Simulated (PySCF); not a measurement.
CH₅BO (SMILES BOC), singlet, geometry from GFN2-xTB; DF-MP2/def2-SVP (PySCF).

This input is right and runs as meant.

PySCF was given this input:
```python
from pyscf import gto, scf, mp

mol = gto.Mole()
mol.atom = '''
    B    -0.284439    0.107696    1.267320
    H    -1.175343    0.522671    1.904462
    H     0.676808   -0.367679    1.765657
    O    -0.428169    0.207539   -0.041433
    C     0.514637   -0.225261   -0.988191
    H     1.397500   -0.662278   -0.513068
    H     0.044465   -0.969866   -1.635163
    H     0.816297    0.629928   -1.597881
'''
mol.basis = 'def2-svp'
mol.charge = 0
mol.spin = 0
mol.verbose = 3
mol.build()

mf = scf.RHF(mol)
mf = mf.density_fit(auxbasis='def2-universal-jkfit')
mf.kernel()

pt = mp.MP2(mf, frozen=3)
pt.kernel()
print('E(MP2) = %.10f' % pt.e_tot)
```

It converges to -140.65638 Eh.

Edit:
```diff
-pt = mp.MP2(mf, frozen=3)
+pt = mp.MP2(mf)
 pt.kernel()
+pt.frozen = 3
 print('E(MP2) = %.10f' % pt.e_tot)
```

What happens when this is run?

frozen was set behind kernel(). The run ends without an error, but with the wrong result: -140.66473 Eh against -140.65638 Eh for the correct input (-5.24 kcal/mol). Signs: MP2 correlation energy -0.4236 Eh in place of -0.4152 Eh.

Edit:
```diff
-pt = mp.MP2(mf, frozen=3)
+pt = mf.MP2(frozen=3)
 pt.kernel()
```

What does the program do after this edit?

frozen was passed through mf.MP2(...) on a density-fitted mean field. The run ends without an error, but with the wrong result: -140.66473 Eh against -140.65638 Eh for the correct input (-5.24 kcal/mol). Signs: MP2 correlation energy -0.4236 Eh in place of -0.4152 Eh.

Edit:
```diff
-pt = mp.MP2(mf, frozen=3)
-pt.kernel()
+pt = mp.MP2(mf)
+pt.kernel(3)
 print('E(MP2) = %.10f' % pt.e_tot)
```

Predict the outcome of the edited job.

The core count was passed to kernel() in place of the constructor. The run ends without an error, but with the wrong result: -140.66473 Eh against -140.65638 Eh for the correct input (-5.24 kcal/mol). Signs: MP2 correlation energy -0.4236 Eh in place of -0.4152 Eh.
